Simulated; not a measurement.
Values are calculated unless marked as measured or tabulated.
Problem. Excited configurations of Es II: one electron is placed in a higher orbital outside [Rn] 5f11. The ground configuration is [Rn] 5f11 7s1. Code: a radial shooting solver on a logarithmic mesh with Libxc functionals. Model: scalar-relativistic Kohn-Sham, PBEsol, spin-polarised, spherical densities, point nucleus; open shells are filled with parallel spins first (spin-orbit coupling, left out, can overturn this in heavy ions). Excitation = E - E(ground); binding = E(ion) - E, where the ion is the core of charge +2; n* = 2/sqrt(2 binding) in atomic units, and the quantum defect is n - n*.

outer orbital  excitation (eV)  binding (eV)     n*  quantum defect  eigenvalue (eV)  <r> (bohr)
6d                       3.149         9.545  2.388           3.612           -6.129       3.066
7p                       4.504         8.190  2.578           4.422           -6.327       4.806
7d                       7.987         4.707  3.400           3.600           -3.591       7.669
7f                      10.302         2.392  4.770           2.230           -1.839       14.83

Estimate the row for 6f.

Solution. excitation (eV) 9.127; binding (eV) 3.567; n* 3.906; quantum defect 2.094; eigenvalue (eV) -2.584; <r> (bohr) 8.637. The Delta-SCF ionisation energy is 12.694 eV (NIST Atomic Spectra Database: 12.2 eV, semi-empirical). Self-interaction in the functional shifts the binding energies and quantum defects, so they are the method's values and not measured ones. Open shells are spherical and high-spin; term and fine-structure splittings are not resolved. Spin-orbit splitting is averaged out at the scalar-relativistic level.

Time and hardware: 7 timed runs behind this needed 0.38 to 0.47 s of wall time each (median 0.43 s), on one thread (processor not recorded).
